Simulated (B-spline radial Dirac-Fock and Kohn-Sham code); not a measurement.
## The L3-M45M45 Auger spectrum of No¹³⁺

System: nobelium as No¹³⁺ in the configuration [Xe] 4f14 5d10 5f7 6s2 6p2.

Model: Dirac-Fock (average of configuration) total-energy differences with a finite nucleus, the Breit interaction including its frequency dependence, and self-energy and vacuum-polarisation corrections. Program: a radial B-spline solver. The two-hole levels come from diagonalising the Coulomb interaction among the jj configurations; intensities are independent-particle Coulomb rates. Kinetic energies are from the vacuum level. Correlation energy is missing from these numbers. Open outer shells are spectators and are not coupled to the holes.

| kinetic energy (eV) | J | leading jj holes (weight) | leading LS term (weight) | intensity (%) |
| --- | --- | --- | --- | --- |
| 11358.7 | 0 | M4M4 (1.00) | ³P0 (0.56) | 0.5 |
| 11393.1 | 2 | M4M4 (1.00) | ³F2 (0.65) | 2.7 |
| 11667.0 | 4 | M4M5 (1.00) | ¹G4 (0.83) | 47.2 |
| 11668.0 | 1 | M4M5 (1.00) | ³P1 (1.00) | 0.4 |
| 11674.6 | 2 | M4M5 (1.00) | ³P2 (0.51) | 6.1 |
| 11688.8 | 3 | M4M5 (1.00) | ³F3 (1.00) | 8.1 |
| 11930.1 | 0 | M5M5 (1.00) | ¹S0 (0.56) | 1.4 |
| 11959.7 | 2 | M5M5 (1.00) | ¹D2 (0.48) | 7.7 |
| 11972.0 | 4 | M5M5 (1.00) | ³F4 (0.83) | 25.9 |

The strongest line, by its leading LS label ¹G4, lies at 11667.0 eV. The mean weight of the leading component is 1.00 in jj and 0.71 in LS coupling, so jj labels describe these levels better.

Values without a named source are computed, but for edge energies of neutral atoms, which are taken from tables.
